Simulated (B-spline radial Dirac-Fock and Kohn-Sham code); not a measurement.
# Auger decay of the 2p1/2 hole in Sg²⁺

System: seaborgium as Sg²⁺, configuration 1s2 2s2 2p6 3s2 3p6 3d10 4s2 4p6 4d10 4f14 5s2 5p6 5d10 5f14 6s2 6p6 6d3 7s1 (predicted ground configuration).

The run's input, task.json:

```json
{"items": [{
  "Z": 106,
  "q": 2,
  "cfg": [[1, 0, 2], [2, 0, 2], [2, 1, 6], [3, 0, 2], [3, 1, 6], [3, 2, 10], [4, 0, 2], [4, 1, 6], [4, 2, 10], [4, 3, 14], [5, 0, 2], [5, 1, 6], [5, 2, 10], [5, 3, 14], [6, 0, 2], [6, 1, 6], [6, 2, 3], [7, 0, 1]],
  "A": 269,
  "rrms": 5.9666,
  "do": ["binding", "quiet", "decay"],
  "holes": ["K", "L1", "L2", "L3", "M1", "M2", "M3", "M4", "M5", "N1", "N2", "N3", "N4", "N5", "N6", "N7"]
}]}
```

Run with: `python xray_run.py task.json out`

Method: one-electron (LDA, Dirac) transition rates at Dirac-Fock energies. Computed with a radial B-spline solver. Kinetic energies are configuration averages from the vacuum level; the two-hole energies are estimated from single-hole states.

```
transition  kinetic energy (eV)  width (meV)  share (%)
   L2-L3M3               1341.7          184        3.2
   L2-L3M4               2038.5         1190       21.0
   L2-L3M5               2397.1          247        4.3
   L2-L3N2               5550.7          289        5.1
   L2-L3N4               6440.5          258        4.5
   L2-L3N5               6535.9         55.3        1.0
   L2-L3O2               7306.4         71.8        1.3
   L2-L3O4               7598.2         58.9        1.0
   L2-M1M2              14674.9          193        3.4
   L2-M2M2              15122.6          189        3.3
   L2-M2M3              17040.0          388        6.8
   L2-M2M4              17763.7          157        2.8
   L2-M2M5              18094.3          201        3.5
   L2-M3M4              19655.8          166        2.9
   L2-M4M4              20366.0          104        1.8
   L2-M4M5              20708.9          409        7.2
   L2-M2N1              21002.4         54.9        1.0
   L2-M2N2              21230.1         86.7        1.5
   L2-M2N3              21765.8          106        1.9
   L2-M2N5              22205.9         55.6        1.0
   L2-M3N2              23119.9         68.9        1.2
   L2-M4N4              24731.4         47.2        0.8
   L2-M4N5              24821.6          103        1.8
   L2-M5N4              25071.0         75.7        1.3
```

Coster-Kronig rates are the weakest part of this model and often come out 1.5 to 2.5 times too large. The listed channels hold 84 % of the non-radiative rate. Summed by principal shells, of 5.69 eV in all: LMM 33.2 %, LLM 28.5 %, LMN 15.7 %, LLN 12.3 %, LMO 3.8 %, LLO 2.9 %.
